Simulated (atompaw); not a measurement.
## Which change was made? (Np, PAW (atompaw))

neptunium (Np), PAW, made with atompaw 4.2.0.5 (PBE, scalar-relativistic). Core [Rn], reference 5f5 6d0 7s2 7p0. Waves: 7s (bound): rc 3.00 bohr; 7s channel at 2.15 Ry: rc 3.00 bohr; 7p (bound, empty): rc 3.00 bohr; 7p channel at 3.55 Ry: rc 3.00 bohr; 6d (bound, empty): rc 3.00 bohr; 6d channel at 2.55 Ry: rc 3.00 bohr; 5f (bound): rc 3.00 bohr; 5f channel at 1 Ry: rc 1.40 bohr. Local part: bessel scheme, radius 2.50 bohr. Core correction: smooth core density matched at 2.50 bohr. Augmentation charge: besselshape compensation charge, radius 2.25 bohr; PAW radius 3.00 bohr; waves and projectors: custom rrkj gramschmidtortho.

Cutoffs, loose and tight: the cutoffs (Ry, on a coarse ladder) from which the occupation-weighted sum of valence levels, in a spherical-Bessel basis at the reference potential, stays within 10 and 1 mRy of its value at 400 Ry. They see the waves, projectors and local potential, not the compensation charge or the core.

The base gives: outcome: generated; cutoff, loose: 15 Ry; cutoff, tight: 18 Ry; bound ghosts: p, s.

**Question.** After one change the result is: outcome: generated; cutoff, loose: 15 Ry; cutoff, tight: 18 Ry; bound ghosts: p. Which change was it?
A. all radii scaled by about 1.03 (s 3.10, p 3.10, d 3.10, f 3.10 bohr); local potential bessel scheme, radius 2.58 bohr; augmentation besselshape compensation charge, radius 2.32 bohr; PAW radius 3.10 bohr; waves and projectors: custom rrkj gramschmidtortho; core correction smooth core density matched at 2.58 bohr
B. augmentation besselshape compensation charge, radius 2.25 bohr; PAW radius 3.00 bohr; waves and projectors: custom polynom2 7 10 vanderbiltortho
C. reference 5f4 6d1 7s1.75 7p0.25
D. local potential bessel scheme, radius 2.32 bohr

**Answer.** C. The others give: augmentation besselshape compensation charge, radius 2.25 bohr; PAW radius 3.00 bohr; waves and projectors: custom polynom2 7 10 vanderbiltortho → outcome: generated; cutoff, loose: 21 Ry; cutoff, tight: 45 Ry; bound ghosts: p | all radii scaled by about 1.03 (s 3.10, p 3.10, d 3.10, f 3.10 bohr); local potential bessel scheme, radius 2.58 bohr; augmentation besselshape compensation charge, radius 2.32 bohr; PAW radius 3.10 bohr; waves and projectors: custom rrkj gramschmidtortho; core correction smooth core density matched at 2.58 bohr → outcome: generated; cutoff, loose: 12 Ry; cutoff, tight: 15 Ry; bound ghosts: p | local potential bessel scheme, radius 2.32 bohr → outcome: failed: atompaw: The overlap operator has at least one negative eigenvalue!.

Run times: 5 timed runs behind this (1 unconverged or failed) lasted 10 to 46 s of wall time each (median 45 s), on one thread (processor not recorded).
